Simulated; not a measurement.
Values are calculated unless marked as measured or tabulated.
Ionisation ladder of bromine, from Br22+ to Br34+. Each ion is in the ground configuration listed by NIST, and IE = E(next ion) - E(this ion), with E = 0 for the bare nucleus. Code: a radial shooting solver on a logarithmic mesh with Libxc functionals. Model: Dirac Kohn-Sham, PBE, spin-unpolarised, spherical densities, point nucleus; open shells are shared between the two j in proportion to 2j + 1.

species  configuration  E (hartree)  IE, Delta-SCF (eV)  <r> HOMO (bohr)  IE, NIST (eV)       kind  error (eV)
Br22+     [Ne] 3s2 3p1  -2305.42700              962.81            0.457            963  semi-emp.        -0.2
Br23+         [Ne] 3s2  -2270.04428              1072.7            0.462           1071  semi-emp.        +2.1
Br24+         [Ne] 3s1  -2230.62486              1120.6            0.458         1119.2  semi-emp.        +1.4
Br25+             [Ne]  -2189.44323              2749.9            0.163           2731  semi-emp.       +18.5
Br26+     [He] 2s2 2p5  -2088.38474              2893.1            0.161           2869  semi-emp.       +24.1
Br27+     [He] 2s2 2p4  -1982.06603              3038.5            0.158           3021  semi-emp.       +17.5
Br28+     [He] 2s2 2p3  -1870.40278              3186.0            0.156           3169  semi-emp.       +17.0
Br29+     [He] 2s2 2p2  -1753.31896              3335.3            0.154           3361  semi-emp.       -25.7
Br30+     [He] 2s2 2p1  -1630.75059              3485.8            0.153           3523  semi-emp.       -37.3
Br31+         [He] 2s2  -1502.65140              3743.7            0.175           3735  semi-emp.        +8.7
Br32+         [He] 2s1  -1365.07284              3866.2            0.174         3869.0     theory        -2.8
Br33+             [He]  -1222.99415             16387.2           0.0424        16317.0     theory       +70.2
Br34+              1s1   -620.77597             16892.2           0.0420        16937.1     theory       -45.0

Reference values: NIST Atomic Spectra Database (exp. = measured, semi-emp. = semi-empirical, theory = theoretical value adopted there). Errors are taken from the NIST values before rounding. The ionisation energy per charge of the ion left behind rises most, in proportion, at Br33+ ([He]), from 117.16 to 481.98 eV. Against the entries that are not theoretical the mean signed error is +0.1 % and the largest -1.1 %. Spin polarisation and multiplet splitting are left out, so open shells lie too high by an amount that depends on their filling. Sharing an open shell by 2j + 1 raises it above the true ground level by a part of the spin-orbit splitting, which enters the differences from NIST.

Beside tabulated values, note that spin-unpolarised runs miss the spin-polarisation part of the exchange energy of open shells.

Timing: 13 timed runs behind this took 0.01 to 0.06 s of wall time each (median 0.05 s), on one thread (processor not recorded).
